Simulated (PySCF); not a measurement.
The numbers below are computed, except where a source is named.
CH10GeNOSi2

The system: CH10GeNOSi2, a small molecule (built as: C site whose three back bonds go to SiH3, NHSiH3, OGeH3); neutral, doublet. The structure, one conformer, was relaxed in the gas phase by PBE0-D3(BJ)/def2-SVP. No frequency run checks that it is a minimum.

SMILES: [SiH3]N[C]([SiH3])[O][GeH3]

```
atom   x (Å)   y (Å)   z (Å)
  C1  -0.060   0.610  -0.028
 Si2   0.518   2.369  -0.118
  N3  -1.306   0.214   0.433
 Si4  -2.025  -1.324  -0.014
  O5   0.528  -0.370  -0.782
 Ge6   2.003  -1.206  -0.141
  H7   0.172   3.111  -1.380
  H8  -0.112   3.107   1.023
  H9   2.007   2.401   0.015
 H10  -1.808   0.874   1.014
 H11  -1.218  -2.493   0.454
 H12  -3.337  -1.331   0.700
 H13  -2.257  -1.463  -1.481
 H14   3.174  -0.211  -0.193
 H15   2.206  -2.385  -1.100
 H16   1.706  -1.648   1.301
```

EPR values by unrestricted B3LYP, IGLO-III on C N O Si, def2-TZVP-core on Ge, pcH-1 on H (-core: s and p functions uncontracted, three tight s functions added).

Q: Predict g and the largest hyperfine couplings. Where does the spin sit?

A: g = 2.0018, 2.0032, 2.0045. The spin sits on C1 (73 %, bonded to 1 N + 1 O + 1 Si) by Mulliken populations.
```csv
atom,isotope,isotropic (MHz),"dipolar, principal values (MHz)"
C1,13C,73.9,"-61.7, -60.5, 122.2"
H7,1H,92.2,"-3.0, -1.6, 4.7"
O5,17O,-21.4,"-24.1, 11.3, 12.8"
Ge6,73Ge,-32.6,"-3.0, 1.4, 1.6"
H13,1H,22.6,"-1.8, -1.5, 3.4"
H10,1H,-11.0,"-9.3, -4.6, 13.9"
```

Q: How do the isotropic couplings move with BHandHLYP?

A: C1 73.9 to 105.4 MHz, H7 92.2 to 90.4 MHz, O5 -21.4 to -18.8 MHz, Ge6 -32.6 to -25.0 MHz.

Hyperfine couplings lack scalar relativity, which matters from Cu on.

Of two timed runs behind this (inputs of 16 atoms), the shorter took 4.4 min of wall time and the longer 4.8 min, on one thread of Arm Neoverse V1. The hosts were shared with other jobs, which can slow a run.
